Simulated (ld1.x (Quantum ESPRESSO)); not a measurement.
# actinium: TM semilocal pseudisation with PBE, scalar-relativistic reference atom.

ld1.x (Quantum ESPRESSO) 7.5 input, shortened:

```
&input
   title='Ac', zed=89., rel=1, dft='PBE', iswitch=3,
   config='[Rn] 5f0 6d1 7s0 7p0'
 /
 &inputp
   pseudotype=1, tm=.true., lloc=1,
   nlcc=.false.
 /
4
7S  1  0   0.00   0.00  2.80  2.80  0.0
6D  3  2   1.00   0.00  3.35  3.35  0.0
5F  4  3   0.00   0.00  2.10  2.10  0.0
6P  2  1   6.00   0.00  2.80  2.80  0.0
 &test
   configts(1)='5f0 6p6 6d1 7s0 7p0'
 /
```

All-electron outer shells of the reference configuration (PBE, scalar-relativistic, ld1.x):

```csv
shell,level (eV),outermost node (bohr),outermost maximum (bohr)
5d,-92.71,0.45,0.86
6s,-53.08,0.83,1.45
6p,-32.49,0.95,1.75
7s,-13.92,1.88,3.44
6d,-13.36,1.17,2.49
5f,-12.13,0.47,1.25
7p,-9.64,2.32,4.37
```

Does the generator finish with these settings?

Yes, a potential is produced.

Estimate the cutoffs (Ry, on a coarse ladder) from which the occupation-weighted sum of valence levels, in a spherical-Bessel basis at the reference potential, stays within 10 and 1 mRy of its value at 400 Ry.

15 Ry and 21 Ry. The cutoffs count occupied waves only; the empty 5f level needs 55 Ry at the loose tolerance.

Which valence shell sets the plane-wave cutoff?

6p: its level needs 15 Ry to come within 1 mRy, against 8 Ry for 6d.

Its largest configuration-test error is +78 meV (5f0 6p6 6d1 7s2 7p0). 1 of 7 tests not solved or not reliable. Not counted: 5f0 6p6 6d1 7s1 7p1 (solver errors, printed error -18.8 eV).

Time and hardware: the calculation behind this took 2.7 s of wall time on one thread (processor not recorded).
